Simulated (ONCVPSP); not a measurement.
## Re: ONCV pseudisation with LDA (Perdew-Zunger), scalar-relativistic reference atom.

```json
{
  "Element": "Re (Z = 75)",
  "Generator": "ONCVPSP 4.0.1",
  "Type": "optimised norm-conserving Vanderbilt (ONCV)",
  "Functional": "LDA (Perdew-Zunger)",
  "Relativity": "scalar-relativistic",
  "Frozen core": "[Kr] 4d10 4f14",
  "Valence charge": "15",
  "Reference configuration": "5s2 5p6 5d5 6s2",
  "Partial waves": "5s+6s: rc 1.85 bohr, ncon 4, nbas 9, qcut 5.5 1/bohr, 3 projectors, debl 3.5 Ha; 5p: rc 1.95 bohr, ncon 4, nbas 8, qcut 8.1 1/bohr, 2 projectors, debl 0.6 Ha; 5d: rc 2.05 bohr, ncon 4, nbas 8, qcut 6.1 1/bohr, 2 projectors, debl 3.5 Ha; f scattering state at 0.07 Ha: rc 2.05 bohr, ncon 4, nbas 7, qcut 5.5 1/bohr, 2 projectors, debl 2.4 Ha",
  "Local potential": "polynomial inside 1.75 bohr (lpopt 5, dvloc0 0 Ha)",
  "Core correction": "none"
}
```

In the p channel the program set the typed energies aside and used -1.735, 0.250 Ha.

All-electron outer shells of the reference configuration (LDA (Perdew-Zunger), scalar-relativistic, ld1.x):

```csv
shell,level (eV),outermost node (bohr),outermost maximum (bohr)
5s,-85.51,0.52,0.93
5p,-47.21,0.56,1.06
4f,-42.60,–,0.41
6s,-6.16,1.24,2.54
5d,-5.57,0.62,1.43
```

**Question.** Estimate the cutoffs (Ha) at which the residual kinetic energy of the hardest occupied pseudo-wave falls to 1 and 0.1 mHa per electron.

**Answer.** 14 Ha and 17 Ha. The cutoffs count occupied waves only; projector 2 of the f channel, the hardest unoccupied one, needs 61 Ha at the loose tolerance.

**Question.** Does the potential have ghost states?

**Answer.** Ghosts flagged at negative energy: f at -559.5 eV; GHOST(+) flagged for f at 500.3 eV. A true bound ghost makes a file unfit for plane-wave use.

**Question.** Which valence shell sets the plane-wave cutoff?

**Answer.** 5d: 14 Ha for 1 mHa per electron, against 12 Ha for 5p.

**Question.** Tests: 5s2 5p6 5d5 6s1; 5s2 5p6 5d5 6s0; 5s2 5p6 5d4 6s0; 5s2 5p6 5d4 6s2 6p1. Which has the largest error in its energy relative to the reference configuration, and how large is it?

**Answer.** 5s2 5p6 5d4 6s0, with -18 meV (all-electron minus pseudo) on +53.64 eV.

Timing: the ONCVPSP run behind this took 5 s on one thread (processor not recorded).
